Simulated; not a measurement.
Consider the isomerisation: `C[Se][SiH](O)F` → `OC(F)([SiH3])[SeH]`.

Calculated with an electronic-structure code (gas phase, PBE0-D4/def2-TZVP geometries, no zero-point term in ΔE). CBS: MP2 limit from def2 TZ/QZ plus the TZ coupled-cluster correction, frozen cores. DFT in def2-TZVPP. B3LYP here is the variant with VWN-RPA as its local correlation; programs differ in this. For Se outer-core shells are correlated without core-valence functions, which leaves a few kJ/mol of doubt a bond. Scalar relativity is left out up to krypton. Each species was taken in one conformer, which may not be the lowest.

`C[Se][SiH](O)F`:

```xyz
10

C     0.363    0.903    1.465
Se   -0.117   -0.981    1.204
Si   -0.672   -0.750   -0.968
O     0.571   -0.235   -1.889
F    -1.161   -2.197   -1.423
H     1.174    1.185    0.799
H    -0.505    1.539    1.302
H     0.688    0.992    2.499
H    -1.754    0.223   -1.209
H     1.414   -0.679   -1.781
```

`OC(F)([SiH3])[SeH]`:

Cartesian coordinates in Å:
```
O 0.617 -0.367 1.695
C -0.092 -0.486 0.521
F -1.427 -0.725 0.809
Si 0.017 1.028 -0.644
Se 0.687 -2.080 -0.338
H 0.386 0.467 2.120
H -0.773 0.760 -1.869
H 1.441 1.278 -0.964
H -0.547 2.198 0.088
H -0.309 -2.074 -1.417
```

(1) Is it downhill or uphill in electronic energy at CCSD(T)/CBS, and by how much? (An estimate is asked.)

(2) What do these levels give: B3LYP-D4, ωB97M-V, PBE0, CCSD/def2-TZVPP, CCSD(T)/def2-TZVPP, SCS-MP2/def2-QZVPP? (Best estimate.)

Largest T1 diagnostic among the species: 0.012.

## Answers

(1) The program gave: Uphill: ΔE = +480.4 kJ/mol.

(2) The calculation gave: B3LYP-D4 463.0, ωB97M-V 466.2, PBE0 459.9, CCSD/def2-TZVPP 477.0, CCSD(T)/def2-TZVPP 471.2, SCS-MP2/def2-QZVPP 491.4 kJ/mol.

From PBE to PBE0 (25 % exact exchange), in def2-TZVPP and without D4, ΔE moves by +19.1 kJ/mol.

Wall-clock times of runs on species here (10 atoms): PBE0-D4/def2-TZVPP single point (2 runs), 3.2 to 3.8 s each; B3LYP-D4/def2-TZVPP single point (2 runs), 4.7 to 6.5 s each; wB97M-V/def2-TZVPP single point (2 runs), 10 to 12 s each; MP2/def2-QZVPP single point (2 runs), 22 to 26 s each; PBE0-D4/def2-TZVP vibrational analysis, 2.7 min; CCSD(T)/def2-TZVPP single point (2 runs), 3.1 to 3.9 min each. They ran on 4 threads of Arm Neoverse V2 or virtual AMD Turin. The hosts were shared, and the program was a development build.
